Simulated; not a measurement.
Q: The mean radii <r> (bohr) of the occupied orbitals of an atom or ion are listed with their occupations. All-electron calculation, scalar-relativistic Kohn-Sham, PBE, spin-polarised, spherical densities, finite nucleus; Fermi nuclear charge, rms radius of each element as measured or else 0.836 A^(1/3) + 0.57 fm. Program: a radial shooting solver on a logarithmic mesh with Libxc functionals.

orbital  occ.      <r>
1s          2  0.01240
2s          2  0.05188
2p          6  0.04921
3s          2   0.1320
3p          6   0.1365
3d         10   0.1238
4s          2   0.2594

Name the element and its charge. Open shells, if any, are filled with parallel spins first.

A: Z = 98, californium, charge +68: Cf68+ in [Ar] 3d10 4s2. The 1s radius gives Z: for a bare nucleus <r> = (2 gamma + 1)/(2Z) with gamma = sqrt(1 - (Z/c)^2), 0.01223 bohr for Z = 98, and screening makes it slightly larger (0.01240 here). The occupations add up to 30, and the charge is Z minus that.

Run time: the run behind this took 0.18 s of wall time on one thread (processor not recorded).
